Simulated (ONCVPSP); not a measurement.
# Pseudopotential generation for Dy (Z = 66): ONCV, PBEsol, scalar-relativistic.

dysprosium, optimised norm-conserving Vanderbilt (ONCV), made with ONCVPSP 4.0.1 (PBEsol, scalar-relativistic). Core [Kr] 4d10, reference 4f10 5s2 5p6 5d1 6s1. Waves: 5s+6s: rc 2.00 bohr, ncon 4, nbas 7, qcut 5.4 1/bohr, 2 projectors; 5p: rc 1.65 bohr, ncon 4, nbas 9, qcut 5.7 1/bohr, 3 projectors, debl 2.6 Ha; 5d: rc 2.85 bohr, ncon 3, nbas 7, qcut 3.2 1/bohr, 2 projectors, debl 3.9 Ha; 4f: rc 1.00 bohr, ncon 4, nbas 9, qcut 20 1/bohr, local. Local part: the f channel. Core correction: Teter function, fcfact 4.5, rcfact 1.6.

All-electron outer shells of the reference configuration (PBEsol, scalar-relativistic, ld1.x):

| shell | level (eV) | outermost node (bohr) | outermost maximum (bohr) |
| --- | --- | --- | --- |
| 4d | -152.20 | 0.26 | 0.53 |
| 5s | -48.16 | 0.63 | 1.16 |
| 5p | -24.65 | 0.67 | 1.33 |
| 6s | -3.56 | 1.58 | 3.53 |
| 4f | -2.44 | – | 0.54 |
| 5d | -0.89 | 0.76 | 2.19 |

**Question.** Is a potential produced?

**Answer.** No. ONCVPSP 4.0.1 stopped with "sratom123: lschfb convergence ERROR n,l,iter= 4 3 4": the all-electron bound-state solver failed for one shell.

Cost: the ONCVPSP run behind this lasted 0.07 s of wall time on one thread (processor not recorded).
